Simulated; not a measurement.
Results at the PBE0-D4/def2-TZVP geometry: HOMO energy (ωB97M-V/def2-TZVPP) -9.18 eV; size of the dipole moment (PBE/def2-TZVPP) 3.52 D; HOMO–LUMO gap (ωB97M-V/def2-TZVPP) 9.27 eV.

Each molecule was computed in one conformer, which needn't be the lowest.

(1) Which molecule gave them?
A. `O[SiH2][NH][ZnH]`
B. `BC(=O)N=C`
C. `OC(O)[SiH2][SiH3]`
D. `N=[C]1[O][GeH2]1`

Answers

(1) D. The others give `OC(O)[SiH2][SiH3]`: -10.08, 0.73, 11.82; `BC(=O)N=C`: -10.42, 4.15, 10.69; `O[SiH2][NH][ZnH]`: -9.37, 0.68, 10.54.

Wall times of runs on species here: PBE0-D4/def2-TZVP vibrational analysis (2 runs), 1.8 to 1.9 min each. They ran on 2 threads of Arm Neoverse V1 or Arm Neoverse V2. Shared hosts; development build.
